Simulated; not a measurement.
Values are calculated unless marked as measured or tabulated.
Task: These are the eigenvalues of the occupied orbitals of an atom or ion with whole-number occupations (Ry). Level of theory: non-relativistic Kohn-Sham, TPSS, spin-polarised, spherical densities, point nucleus; meta-GGA in the generalised Kohn-Sham scheme (a radial shooting solver on a logarithmic mesh with Libxc functionals).

| orbital | eigenvalue |
|---|---|
| 1s down | -7221.740 |
| 1s up | -7221.740 |
| 2s up | -1249.693 |
| 2s down | -1249.691 |
| 2p up | -1208.224 |
| 2p down | -1208.223 |
| 3s up | -314.1579 |
| 3s down | -314.1407 |
| 3p up | -293.9926 |
| 3p down | -293.9769 |
| 3d up | -256.4609 |
| 3d down | -256.4489 |
| 4s up | -79.30245 |
| 4s down | -79.29759 |
| 4p up | -70.03214 |
| 4p down | -70.02622 |
| 4d up | -52.81713 |
| 4d down | -52.80830 |
| 4f up | -29.07213 |
| 4f down | -29.05636 |
| 5s up | -17.92953 |
| 5s down | -17.86396 |
| 5p up | -14.39437 |
| 5p down | -14.32087 |
| 5d up | -8.25629 |
| 5d down | -8.16628 |
| 6s up | -3.49073 |
| 6s down | -3.39293 |
| 6p up | -2.50886 |
| 6p down | -2.41469 |
| 5f up | -1.52357 |
| 6d up | -1.11157 |

Which element is it, and in what charge state? The configuration may be excited. Open shells, if any, are filled with parallel spins first.

Result: Z = 91, protactinium, charge +2: Pa2+ in [Rn] 5f2 6d1. The list shows which subshells hold electrons but not how many an open one holds; the 1s level, -3610.9 hartree, gives Z - s = 85.0 by -(Z - s)^2/2, which with screening narrows Z to a few neighbours, and the depths of the outer levels then fix element, charge and occupations together.

Run time: the run behind this needed 0.25 s on one thread of Intel Xeon Platinum 8375C. The host was shared, so the time is rough.
